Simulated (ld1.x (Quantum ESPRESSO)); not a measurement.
**arsenic (As): TM pseudisation with PBE, fully relativistic reference atom.**

arsenic, norm-conserving Troullier–Martins (Kleinman–Bylander form), made with ld1.x (Quantum ESPRESSO) 7.5 (PBE, fully relativistic). Core [Ar] 3d10, reference 4s2 4p1 (charge +2). Waves: 4s (bound): rc 1.25 bohr; 4p (bound): rc 0.80 bohr; 4d channel at 0.05 Ry: rc 1.20 bohr. Local part: the d channel. Core correction: Bessel-smoothed model core inside 0.80 bohr.

Open shells are filled in proportion to 2j + 1 (rel_dist='average').

All-electron outer shells of the reference configuration (PBE, scalar-relativistic, ld1.x):

| shell | level (eV) | outermost node (bohr) | outermost maximum (bohr) |
| --- | --- | --- | --- |
| 4s | -33.45 | 0.73 | 1.57 |
| 4p | -22.67 | 0.77 | 1.83 |

Question: Does the generator finish with these settings?

Answer: No. ld1.x (Quantum ESPRESSO) 7.5 stopped with "run_pseudo: Errors in PS-KS equation": the pseudo-atom solver did not find the valence states with the expected number of nodes, which is the usual sign of a ghost state. Before that it printed "Warning: n=2, l=1 expected 0 nodes, found 2".

Timing: the calculation behind this lasted 1.4 s of wall time on one thread (processor not recorded).
